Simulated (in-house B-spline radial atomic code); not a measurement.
Successive ionisation energies of thorium; each step leads to the configuration of the next row (after the last: bare). NIST's values go from ground level to ground level; the uncertainty of those that are theory runs from under 0.1 % in few-electron ions to several per cent in heavy many-electron ones. Computed with a B-spline radial code for spherical atoms: non-relativistic Hartree-Fock, average of the configuration, point nuclei.

This level leaves out relativity, spin-orbit splitting included, which matters for heavy ions.

| ion | configuration | ionisation energy (eV) | tabulated value (eV) | computed minus tabulated (eV) | highest orbital | largest mean radius (bohr) |
| --- | --- | --- | --- | --- | --- | --- |
| Th78+ | [Ne] 3s2 | 10048.6 | 11340 | -1291 | 3s | 0.16105 |
| Th79+ | [Ne] 3s1 | 10200.2 | 11510 | -1310 | 3s | 0.16052 |
| Th80+ | [He] 2s2 2p6 | ? | ? | ? | ? | ? |
| Th81+ | [He] 2s2 2p5 | 24065.3 | 24480 | -415 | 2p | 0.06896 |
| Th82+ | [He] 2s2 2p4 | 24471.4 | 24940 | -469 | 2p | 0.068727 |
| Th83+ | [He] 2s2 2p3 | 24880.3 | 25360 | -480 | 2p | 0.068496 |
| Th84+ | [He] 2s2 2p2 | 25292.0 | 29410 | -4118 | 2p | 0.068266 |
| Th85+ | [He] 2s2 2p1 | 25706.5 | 29970 | -4264 | 2p | 0.068037 |
| Th86+ | [He] 2s2 | 26221.3 | 30680 | -4459 | 2s | 0.06781 |
| Th87+ | [He] 2s1 | ? | ? | ? | ? | ? |
| Th88+ | 1s2 | ? | ? | ? | ? | ? |
| Th89+ | 1s1 | 110206.1 | 125250.3 | -15044 | 1s | 0.016667 |

Q: Fill in the row of Th80+.

A: ionisation energy (eV): 23662.0; tabulated value (eV): 24060; computed minus tabulated (eV): -398; highest orbital: 2p; largest mean radius (bohr): 0.069195.

Q: Fill in the row of Th87+.

A: ionisation energy (eV): 26583.9; tabulated value (eV): 31122.8; computed minus tabulated (eV): -4539; highest orbital: 2s; largest mean radius (bohr): 0.0676.

Q: Fill in the row of Th88+.

A: ionisation energy (eV): 108678.5; tabulated value (eV): 123091; computed minus tabulated (eV): -14413; highest orbital: 1s; largest mean radius (bohr): 0.016736.

Q: Where is the largest jump?

A: From Th87+ to Th88+, by a factor of 4.09 (26584 to 108680 eV); the highest orbital goes from 2s to 1s.

Time and hardware: 12 timed runs behind this took 0.01 to 0.04 s of wall time each (median 0.03 s), on one thread (processor not recorded).
